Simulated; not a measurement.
Species: Lv14+. Configuration: [Rn] 5f14 6d(3/2: 2, 5/2: 0) (not the ground configuration).

Calculated with a radial shooting solver on a logarithmic mesh with Libxc functionals: Dirac Kohn-Sham, PBE, spin-unpolarised, spherical densities, finite nucleus; Fermi nuclear charge, rms radius 6.12 fm (estimated from 0.836 A^(1/3) + 0.57 fm).

Energy parts (Ry):
total: -104370.3464
kinetic: 155710.5147
electron-nucleus: -293454.0374
Hartree: 34869.1965
exchange-correlation: -1496.0202

Orbitals (lengths in bohr, moments of r in powers of bohr):
orbital  occ.  eigenvalue (Ry)  <1/r>      <r^4>
1s1/2       2        -15524.18  204.4  4.950e-08
2s1/2       2        -3225.567  55.60  5.759e-06
2p1/2       2        -3157.433  57.02  2.895e-06
2p3/2       4        -2178.522  30.00  9.978e-06
3s1/2       2        -884.5531  19.23  0.0002100
3p1/2       2        -848.3499  19.46  0.0001660
3p3/2       4        -610.1328  12.29  0.0004036
3d3/2       4        -550.6732  12.19  0.0002405
3d5/2       6        -511.9654  11.21  0.0002986
4s1/2       2        -269.7910  8.119   0.003925
4p1/2       2        -251.3797  8.099   0.003717
4p3/2       4        -182.6674  5.674   0.007914
4d3/2       4        -153.4922  5.506   0.007385
4d5/2       6        -142.8611  5.156   0.008791
4f5/2       6        -104.6852  4.949   0.006972
4f7/2       8        -101.5192  4.819   0.007556
5s1/2       2        -85.21649  3.757    0.05514
5p1/2       2        -76.72038  3.673    0.05890
5p3/2       4        -56.46762  2.737     0.1224
5d3/2       4        -43.93389  2.542     0.1546
5d5/2       6        -41.13087  2.398     0.1840
6s1/2       2        -30.20417  1.743     0.7844
6p1/2       2        -26.85570  1.654     0.9467
5f5/2       6        -26.10303  2.073     0.3132
5f7/2       8        -25.45624  2.022     0.3400
6p3/2       4        -21.68821  1.293      1.902
6d3/2       2        -17.22074  1.139      3.042
6d5/2       0        -16.58379  1.090      3.515

The highest occupied level is 6d3/2 at -234.30 eV. Summed over all electrons, <r^2> = 25.16 bohr^2, which gives a Langevin (diamagnetic) susceptibility term of -19.9 x 10^-6 cm^3/mol. The electron density at the nucleus is 5.052e+07 e/bohr^3.

Timing: the calculation behind this took 0.27 s of wall time on one thread (processor not recorded).
